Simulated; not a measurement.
Consider the ligand exchange at a B–Se bond: `CB(C)[SeH]` + NH₃ → `CB(C)N` + H₂Se.

Isolated molecules relaxed with PBE0-D4/def2-TZVP; ΔE leaves out vibrations. CCSD(T)/CBS adds triple-zeta CCSD(T) − MP2 to the extrapolated MP2 energy (def2 sets, frozen cores). This one scheme is used for every species. DFT in def2-TZVPP. HSE06 is defined as in plane-wave codes. For Se outer-core shells are correlated without core-valence functions, which leaves a few kJ/mol of doubt a bond. Scalar relativity is left out up to krypton. Each species was taken in one conformer, which may not be the lowest.

```csv
level,ΔE (kcal/mol)
r2SCANh-D4,-10.9
CAM-B3LYP-D4,-13.7
r2SCAN,-10.9
HSE06,-11.2
CCSD/def2-SVP,-15.8
HF/def2-QZVPP,-13.9
HF/CBS(def2),-13.9
CCSD/CBS(def2),-10.7
```

Problem. What does CCSD(T)/CBS give? (Best estimate.)

Solution. Computed: -10.0 kcal/mol. The listed levels differ from it by -0.9, -3.7, -0.9, -1.2, -5.8, -3.9, -3.9, -0.7 kcal/mol.

Largest T1 diagnostic among the species: 0.011.

At CCSD(T), def2-SVP lies −5.4 kcal/mol from the extrapolated value and def2-TZVPP −0.7 kcal/mol. The D4 term adds +1.1 kcal/mol with B3LYP and +0.6 kcal/mol with PBE0; it sums over pairs of atoms, weighted by their polarisabilities, and B3LYP, whose exchange is more repulsive, gets the larger term.

B3LYP here is the variant with VWN-RPA as its local correlation; programs differ in this.

CCSD(T)/CBS has its own doubt, a few kJ/mol and more with outer-core shells, so smaller differences from it don't rank the levels.

Wall-clock times of runs on species here (3 to 12 atoms): PBE0-D4/def2-TZVPP single point (4 runs), 0.46 to 3.1 s each; r2SCANh-D4/def2-TZVPP single point (4 runs), 1.2 to 5.5 s each; PBE0-D4/def2-TZVP relaxation (4 runs), 2.4 to 41 s each; PBE0-D4/def2-TZVP vibrational analysis (4 runs), 4.5 s to 3.2 min each. They ran on 2 to 4 threads of AMD EPYC 7R13 or Arm Neoverse V2 (where recorded). Some hosts were shared, and the program was a development build.
